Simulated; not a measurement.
Ideal-gas functions of `FCBCl` at 500 K and 1 bar, from a frequency run at PBE0-D4/def2-TZVP.

Molar mass 80.3 g/mol, point group Cs (symmetry number 1), electronic degeneracy 1, moments of inertia 35.469, 151.555, 183.933 u Å². Harmonic wavenumbers (cm⁻¹, unscaled): 161, 163, 546, 569, 755, 898, 913, 1110, 1198, 1251, 1355, 1428, 2649, 3003, 3036.

Use S(trans) = R[1.5 ln M + 2.5 ln T − 1.1517]; rotational temperatures θ = 24.2544 K / I; S(rot) = R[ln(√π/σ · √(T³/θAθBθC)) + 1.5]; for each mode x = 1.438777 ν̃/T, S = R[x/(eˣ − 1) − ln(1 − e⁻ˣ)] and H = RT x/(eˣ − 1); 1 cm⁻¹ = 0.0119627 kJ/mol; R = 8.31446 J/(mol·K).

Q: By hand: the entropy, in J/(mol·K).

A: Translation 174.3. Rotation: θ = 0.6838, 0.16, 0.1319 K, giving 112.4. Vibration, mode by mode: 14.79, 14.68, 5.36, 5.09, 3.33, 2.41, 2.33, 1.48, 1.21, 1.07, 0.84, 0.71, 0.04, 0.01, 0.01, in all 53.4. Electronic 0.0. Sum 340.1 J/(mol·K).

Q: By hand: H − E and G − E in kJ/mol, counted from the electronic energy.

A: Zero-point energy ½ × 19035 × 0.0119627 = 113.9; thermal vibration 14.9; translation, rotation and pV give 4 RT = 16.6. H − E = 145.4 kJ/mol, and G − E = 145.4 − 500 × 340.1/1000 = -24.7 kJ/mol.

Vibration gives 16 % of the entropy. The sum counts one conformer and one mirror image; others add a mixing term.

Wall-clock times of runs on this molecule (7 atoms): PBE0-D4/def2-TZVP relaxation, 16 s; PBE0-D4/def2-TZVP vibrational analysis, 77 s. They ran on 2 threads of Arm Neoverse V1. The hosts were shared, and the program was a development build.
